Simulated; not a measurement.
Fm LXX, 31 electrons, occupied as [Ar] 3d10 4s2 4p1.

Method: scalar-relativistic Kohn-Sham, SCAN, spin-polarised, spherical densities, finite nucleus; open shells are filled with parallel spins first (spin-orbit coupling, left out, can overturn this in heavy ions); meta-GGA in the generalised Kohn-Sham scheme; Fermi nuclear charge, rms radius 5.89 fm (estimated from 0.836 A^(1/3) + 0.57 fm); computed with a radial shooting solver on a logarithmic mesh with Libxc functionals.

Energy parts (eV):
| part | energy |
|---|---|
| total | -824710.36 |
| kinetic | 1031764.70 |
| electron-nucleus | -1967361.37 |
| Hartree | 120905.43 |
| exchange-correlation | -10019.12 |

Orbitals (lengths in bohr, moments of r in powers of bohr):
| orbital | occ. | eigenvalue (eV) | <r> | <r^4> |
|---|---|---|---|---|
| 1s up | 1 | -147328.8 | 0.01200 | 1.239e-07 |
| 1s down | 1 | -147326.9 | 0.01200 | 1.239e-07 |
| 2s up | 1 | -32164.12 | 0.05020 | 0.00001607 |
| 2s down | 1 | -32162.97 | 0.05020 | 0.00001606 |
| 2p up | 3 | -26745.07 | 0.04797 | 0.00001602 |
| 2p down | 3 | -26743.32 | 0.04797 | 0.00001602 |
| 3s up | 1 | -11489.94 | 0.1279 | 0.0005252 |
| 3s down | 1 | -11488.43 | 0.1279 | 0.0005249 |
| 3p up | 3 | -9985.749 | 0.1330 | 0.0006499 |
| 3p down | 3 | -9983.909 | 0.1330 | 0.0006491 |
| 3d up | 5 | -8895.972 | 0.1209 | 0.0004880 |
| 3d down | 5 | -8893.719 | 0.1209 | 0.0004872 |
| 4s up | 1 | -5674.779 | 0.2525 | 0.007129 |
| 4s down | 1 | -5661.810 | 0.2523 | 0.007115 |
| 4p up | 1 | -5109.387 | 0.2660 | 0.008991 |

The highest occupied level is 4p up at -5109.4 eV. Spin moment in Bohr magnetons: 1. The electron density at the nucleus is 1.369e+07 e/bohr^3 (large components only).

Empty levels of this run are not shown, since the potential may be unsettled where no density lies.

The run behind this needed 0.28 s of wall time on one thread (processor not recorded).
